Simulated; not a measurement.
The same group exchange along the group B, Al, In.

Isolated molecules relaxed with PBE0-D4/def2-TZVP; ΔE leaves out vibrations. CCSD(T)/CBS adds triple-zeta CCSD(T) − MP2 to the extrapolated MP2 energy (def2 sets, frozen cores). This one scheme is used for every species. DFT in def2-TZVPP. B3LYP here is the variant with VWN-RPA as its local correlation; programs differ in this. def2 core potentials past Kr. For In outer-core shells are correlated without core-valence functions, which leaves a few kJ/mol of doubt a bond. Each species was taken in one conformer, which may not be the lowest.

| reaction | CCSD/CBS(def2) (kJ/mol) | B3LYP-D4 (kJ/mol) |
| --- | --- | --- |
| `CB(S)S` + `C#CNC` → `SBS` + `CC#CNC` | 30 | 26 |
| `[CH3][Al]([SH])[SH]` + `C#CNC` → `[SH][AlH][SH]` + `CC#CNC` | 32 | 29 |
| `[CH3][In]([SH])[SH]` + `C#CNC` → `[SH][InH][SH]` + `CC#CNC` | 17 | 10 |

**Question.** Give the CCSD(T)/CBS values in the same order. (Estimate.)

**Answer.** The calculation gave: 31, 33, 19 kJ/mol.

Largest T1 diagnostic: 0.014, for `SBS`.

Wall-clock times of runs on species here: PBE0-D4/def2-TZVP vibrational analysis (5 runs), 46 s to 2.8 min each. They ran on 2 to 4 threads of AMD EPYC 7R13 or Intel Xeon Platinum 8375C (where recorded). Some shared hosts; development build.
